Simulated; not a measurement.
The numbers below are computed, except where a source is named.
Ra53+, configuration [Ar] 3d10 4s2 4p5 (the NIST ground configuration). Level of theory: scalar-relativistic Kohn-Sham, Slater X-alpha with alpha = 0.667, spin-polarised, spherical densities, point nucleus; open shells are filled with parallel spins first (spin-orbit coupling, left out, can overturn this in heavy ions) (a radial shooting solver on a logarithmic mesh with Libxc functionals).

Radial electron density D(r) = 4 pi r^2 rho(r):

```
   r/bohr * D(r) (the largest magnitude, 168, reaches the edge; | marks zero)
0.0007237 |   *
 0.000816 |   *
0.0009127 |    *
 0.001029 |     *
  0.00116 |      *
 0.001308 |       *
 0.001475 |         *
 0.001663 |          *
 0.001875 |            *
 0.002097 |              *
 0.002365 |                *
 0.002666 |                  *
 0.003006 |                     *
 0.003389 |                        *
 0.003821 |                          *
 0.004309 |                             *
 0.004819 |                                *
 0.005434 |                                  *
 0.006127 |                                    *
 0.006908 |                                      *
 0.007788 |                                       *
 0.008781 |                                        *
 0.009901 |                                        *
  0.01107 |                                        *
  0.01249 |                                       *
  0.01408 |                                     *
  0.01587 |                                    *
   0.0179 |                                   *
  0.02018 |                                    *
  0.02275 |                                     *
  0.02545 |                                        *
  0.02869 |                                           *
  0.03235 |                                                *
  0.03648 |                                                   *
  0.04113 |                                                      *
  0.04637 |                                                      *
  0.05228 |                                                    *
  0.05848 |                                                *
  0.06593 |                                            *
  0.07434 |                                        *
  0.08382 |                                        *
   0.0945 |                                          *
   0.1066 |                                             *
   0.1201 |                                                *
   0.1344 |                                                *
   0.1515 |                                           *
   0.1708 |                                  *
   0.1926 |                         *
   0.2172 |                  *
   0.2448 |              *
   0.2761 |            *
   0.3088 |           *
   0.3482 |         *
   0.3925 |      *
   0.4426 |   *
    0.499 | *
   0.5626 |*
   0.6344 *
   0.7096 *
      0.8 *
    0.902 *
    1.017 *
```

D(r) has 3 maxima, at r = 0.00936, 0.0442, 0.125 bohr, and minima at 0.0185, 0.0812 bohr, inside which lie 1.85, 10.82 electrons.

Timing: the run behind this took 0.26 s of wall time on one thread (processor not recorded).
